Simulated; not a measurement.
Ra LXXIV, 15 electrons, occupied as [Ne] 3s2 3p3.

Calculated with a radial shooting solver on a logarithmic mesh with Libxc functionals: scalar-relativistic Kohn-Sham, r2SCAN, spin-polarised, spherical densities, finite nucleus; open shells are filled with parallel spins first (spin-orbit coupling, left out, can overturn this in heavy ions); meta-GGA in the generalised Kohn-Sham scheme; Fermi nuclear charge, rms radius 5.7211 fm.

Energy parts (hartree):
total: -18185.6130
kinetic: 21874.8017
electron-nucleus: -41344.0320
Hartree: 1486.1454
exchange-correlation: -202.5281

Orbitals (lengths in bohr, moments of r in powers of bohr; <r^-3> diverges for s and p1/2):
orbital  occ.  eigenvalue (hartree)       <r^4>  <r^-3>
1s up       1             -4073.446   2.471e-07       -
1s down     1             -4072.623   2.470e-07       -
2s up       1             -937.9130  0.00003286       -
2s down     1             -937.5800  0.00003276       -
2p up       3             -828.3529  0.00002816   40400
2p down     3             -827.6955  0.00002810   40350
3s up       1             -376.9989   0.0009024       -
3s down     1             -374.7366   0.0009081       -
3p up       3             -345.0700   0.0009606   11470
3p down     0             -342.8404   0.0009669   11450

The highest occupied level is 3p up at -9389.8 eV. For comparison, the ionisation energy in NIST's Atomic Spectra Database is 9200 eV (theoretical). In exact Kohn-Sham theory the highest level is minus the ionisation energy, but local and semilocal functionals leave it too shallow, through self-interaction and a potential that decays too fast; potentials with the right tail come closer. The electron density at the nucleus is 4.837e+06 e/bohr^3 (large components only).

The calculation behind this took 0.11 s of wall time on one thread (processor not recorded).
